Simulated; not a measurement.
Problem. Species: Bh. Configuration: [Rn] 5f14 6d3 7s2 7p2 (not the ground configuration). All-electron calculation, Dirac Kohn-Sham, PBE, spin-unpolarised, spherical densities, point nucleus; open shells are shared between the two j in proportion to 2j + 1. Program: a radial shooting solver on a logarithmic mesh with Libxc functionals. Some entries of the table are withheld. Estimate them.

| orbital | occ. | eigenvalue (eV) | <r^2> (bohr^2) |
|---|---|---|---|
| 1s1/2 | 2 | -170173.1 | (1) |
| 2s1/2 | 2 | -33825.44 | 0.002345 |
| 2p1/2 | 2 | -32724.13 | 0.001551 |
| 2p3/2 | 4 | -24303.62 | 0.002705 |
| 3s1/2 | 2 | (2) | 0.01541 |
| 3p1/2 | 2 | -8448.010 | 0.01362 |
| 3p3/2 | 4 | -6432.392 | 0.01962 |
| 3d3/2 | 4 | -5723.515 | 0.01444 |
| 3d5/2 | 6 | -5361.372 | 0.01597 |
| 4s1/2 | 2 | -2484.398 | (3) |
| 4p1/2 | 2 | (4) | 0.06829 |
| 4p3/2 | 4 | (5) | 0.09296 |
| 4d3/2 | 4 | -1352.736 | 0.08907 |
| 4d5/2 | 6 | -1257.914 | 0.09626 |
| 4f5/2 | 6 | -810.7202 | 0.08409 |
| 4f7/2 | 8 | -783.3891 | 0.08730 |
| 5s1/2 | 2 | -614.0635 | 0.2754 |
| 5p1/2 | 2 | (6) | 0.2899 |
| 5p3/2 | 4 | (7) | 0.3937 |
| 5d3/2 | 4 | -224.3844 | 0.4571 |
| 5d5/2 | 6 | -202.0738 | 0.4963 |
| 6s1/2 | 2 | -104.3092 | 1.230 |
| 6p1/2 | 2 | -72.3743 | 1.461 |
| 5f5/2 | 6 | -44.6779 | 0.7927 |
| 6p3/2 | 4 | -44.2046 | 2.164 |
| 5f7/2 | 8 | -40.5896 | 0.8366 |
| 7s1/2 | 2 | (8) | 8.077 |
| 6d3/2 | 1.2 | -10.4889 | 4.340 |
| 6d5/2 | 1.8 | -8.5206 | 5.027 |
| 7p1/2 | 0.666667 | -4.8979 | 12.93 |
| 7p3/2 | 1.33333 | -2.5555 | 22.25 |

Solution. 
(1) 1s1/2 <r^2> (bohr^2): 0.0001634
(2) 3s1/2 eigenvalue (eV): -8938.627
(3) 4s1/2 <r^2> (bohr^2): 0.06965
(4) 4p1/2 eigenvalue (eV): -2256.041
(5) 4p3/2 eigenvalue (eV): -1692.551
(6) 5p1/2 eigenvalue (eV): -516.6281
(7) 5p3/2 eigenvalue (eV): -361.8119
(8) 7s1/2 eigenvalue (eV): -10.8757

The calculation behind this needed 0.25 s (wall time) on one thread (processor not recorded).
